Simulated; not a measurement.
**Worked example: Si(CH3)F3 → CH3 + SiF3**

Species: Si(CH3)F3 (methyltrifluorosilane), singlet; CH3 (methyl radical) `[CH3]`, doublet; SiF3 `F[Si](F)F`, doublet. 

Shapes, held fixed at every level: PBE0-D4/def2-TZVP. Programs: an electronic-structure code. The zero-point and thermal change to 298 K, harmonic and unscaled (PBE0-D4/def2-TZVP), is -15.6 kJ/mol.

At CCSD(T)/CBS estimate; 1 Eh = 2625.50 kJ/mol:

```
  species  energy (Eh)
Si(CH3)F3  -628.550412
      CH3   -39.782177
     SiF3  -588.597718
```

Question: Work out ΔH(298 K) of the reaction at this level.

Answer: 
1. Products less reactants: (-39.782177) + (-588.597718) − [(-628.550412)] = 0.170517 Eh = +447.7 kJ/mol.
2. With the thermal change: +447.7 + (-15.6) = +432.1 kJ/mol.

Other levels give +330.8 (HF/def2-SVP) to +438.4 kJ/mol (wB97M-V/def2-TZVPP). No measured value is set beside it here. Open shells run unrestricted unless RO is named. The CBS estimate extrapolates MP2 from def2-TZVPP and def2-QZVPP and adds CCSD(T) − MP2 in the triple-zeta set, cores frozen.

Time and hardware: 21 of the runs behind this (inputs of 4 to 8 atoms) took 0.35 to 71 s of wall time each (median 1.9 s), on 2 to 4 threads of Arm Neoverse V1 (where recorded). Some hosts were shared, and the program was a development build.
